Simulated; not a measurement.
An input meant for C₃H₇CuN₂Si⁺, that is Cu(IH)(SiH3) with one electron fewer (charge 1, doublet).

```yaml
crystal:
  periodic: [false, false, false]
  atoms:
    - {symbol: C, position_ang: [-0.004118, -0.000541, 0.536562]}
    - {symbol: C, position_ang: [0.619451, -0.279428, 2.721657]}
    - {symbol: C, position_ang: [-0.639025, 0.247067, 2.722159]}
    - {symbol: Cu, position_ang: [0.002544, 0.010453, -1.372559]}
    - {symbol: N, position_ang: [0.971198, -0.415531, 1.391597]}
    - {symbol: N, position_ang: [-0.983841, 0.402280, 1.392355]}
    - {symbol: Si, position_ang: [0.014390, 0.020181, -3.658916]}
    - {symbol: H, position_ang: [1.855894, -0.783025, 1.059712]}
    - {symbol: H, position_ang: [1.274840, -0.560263, 3.542000]}
    - {symbol: H, position_ang: [-1.298694, 0.516056, 3.543047]}
    - {symbol: H, position_ang: [-1.866954, 0.774164, 1.061193]}
    - {symbol: H, position_ang: [1.333642, 0.380791, -4.304196]}
    - {symbol: H, position_ang: [-0.949478, 0.983341, -4.314911]}
    - {symbol: H, position_ang: [-0.329838, -1.295547, -4.319720]}
basis:
  gaussian: {orbitals: aug-cc-pVDZ}
total_charge: 1
magnetization: {spin_polarized: true, initial_magnetization: 1}
hamiltonian: {xc: {name: HF}}
correlation: {method: mp2, frozen_orbitals: {C: 0}}
scf: {omitted_lower_state_checks: [starts]}
```

```sh
$ dft run in.yaml --threads 4 --pin off --events-out ev --progress --plain --max-ram 4787MiB
```

Output, abridged:

```
Functional definition: HF
Error: "frozen_orbitals" has no count for Cu
```

**Question.** What is wrong with this run?

**Answer.** Frozen orbitals are typed for one element alone, and the program wants a count for each (the count typed has to fit that element's core, too). The program refused the input.

The calculation behind this (14 atoms in its input) lasted 0.05 s of wall time on 4 threads of Arm Neoverse N1. The host was shared with other jobs. The program was a development build.
